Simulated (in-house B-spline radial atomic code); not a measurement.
Ionisation energies along the 15-electron series, configuration [Ne] 3s2 3p3, as differences of self-consistent energies. Dirac energy differences include first-order Breit, QED and recoil terms. NIST's values go from ground level to ground level; the uncertainty of those that are theory runs from under 0.1 % in few-electron ions to several per cent in heavy many-electron ones. Computed with a B-spline radial code for spherical atoms: Dirac-Hartree-Fock, average of the configuration, finite nuclei.

| ion | configuration after | ionisation energy (eV) | IE/(q+1)² (eV) | Breit and QED recoil part (eV) | tabulated value (eV) | tabulated kind | computed minus tabulated (eV) |
| --- | --- | --- | --- | --- | --- | --- | --- |
| Bi68+ | [Ne] 3s2 3p2 | 8225.6 | 1.7277 | -11.871 | 8010 | tabulated theory | 216 |
| Po69+ | [Ne] 3s2 3p2 | 8467.9 | 1.7281 | -12.418 | 8240 | tabulated theory | 228 |
| At70+ | [Ne] 3s2 3p2 | ? | ? | ? | ? | tabulated theory | ? |
| Rn71+ | [Ne] 3s2 3p2 | 8964.9 | 1.7293 | -13.57 | 8710 | tabulated theory | 255 |
| Fr72+ | [Ne] 3s2 3p2 | ? | ? | ? | ? | tabulated theory | ? |
| Ra73+ | [Ne] 3s2 3p2 | 9478.7 | 1.731 | -14.805 | 9200 | tabulated theory | 279 |
| Ac74+ | [Ne] 3s2 3p2 | 9742.0 | 1.7319 | -15.455 | 9440 | tabulated theory | 302 |
| Th75+ | [Ne] 3s2 3p2 | ? | ? | ? | ? | tabulated theory | ? |
| Pa76+ | [Ne] 3s2 3p2 | 10281.7 | 1.7341 | -16.825 | 9950 | tabulated theory | 332 |
| U77+ | [Ne] 3s2 3p2 | 10558.2 | 1.7354 | -17.545 | 10200 | tabulated theory | 358 |
| Np78+ | [Ne] 3s2 3p2 | 10839.2 | 1.7368 | -18.291 | 10470 | tabulated theory | 369 |
| Pu79+ | [Ne] 3s2 3p2 | 11124.7 | 1.7382 | -19.062 | 10730 | tabulated theory | 395 |

(1) Fill in the row of At70+.

(2) Fill in the row of Fr72+.

(3) Fill in the row of Th75+.

Where a p, d or f electron is removed, the computed value is a mean over both j, so part of the spin-orbit splitting enters the gap to the tabulated one, beside averaging over terms, missing correlation and the tabulated value's own uncertainty.

## Answers

(1) ionisation energy (eV): 8714.3; IE/(q+1)² (eV): 1.7287; Breit and QED recoil part (eV): -12.984; tabulated value (eV): 8480; computed minus tabulated (eV): 234.

(2) ionisation energy (eV): 9219.7; IE/(q+1)² (eV): 1.7301; Breit and QED recoil part (eV): -14.177; tabulated value (eV): 8950; computed minus tabulated (eV): 270.

(3) ionisation energy (eV): 10009.7; IE/(q+1)² (eV): 1.733; Breit and QED recoil part (eV): -16.128; tabulated value (eV): 9690; computed minus tabulated (eV): 320.

Cost: 24 timed runs behind this took 0.25 to 0.76 s of wall time each (median 0.42 s), on one thread (processor not recorded).
